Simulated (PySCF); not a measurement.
C$_{2}$H$_{7}$GeNO, singlet, at a GFN2-xTB geometry.

The PySCF input:
```python
from pyscf import gto, scf, dft, solvent

mol = gto.Mole()
mol.atom = '''
    Ge    0.020430    0.628445    0.669663
    O     0.842366    1.586493   -0.615923
    H     1.125239    2.473744   -0.411400
    N    -0.232909   -0.873464   -0.334254
    C    -0.888754   -2.022673    0.245078
    C     0.147952   -1.097885   -1.705514
    H    -1.801640   -2.276108   -0.306528
    H    -0.232197   -2.900516    0.231568
    H    -1.156048   -1.802448    1.280233
    H     0.842674   -1.941587   -1.787659
    H    -0.728414   -1.316524   -2.326319
    H     0.632887   -0.201153   -2.079335
'''
mol.basis = '6-31g'
mol.charge = 0
mol.spin = 0
mol.verbose = 4
mol.build()

mf = dft.RKS(mol)
mf.xc = 'b3lyp'
mf = mf.PCM()
mf.with_solvent.method = 'IEF-PCM'
mf.with_solvent.eps = 32.613
mf.with_solvent.lebedev_order = 11
mf.kernel()
```

Question: What does this run give for the HOMO energy, number of basis functions, total energy, HOMO-LUMO gap, nuclear repulsion energy, dipole moment?

Answer: 
| Property | Value |
|---|---|
| HOMO energy | -6.08 eV |
| number of basis functions | 77 |
| total energy | -2287.0802 Eh |
| HOMO-LUMO gap | 4.97 eV |
| nuclear repulsion energy | 365.2067 Eh |
| dipole moment | 0.68 D |
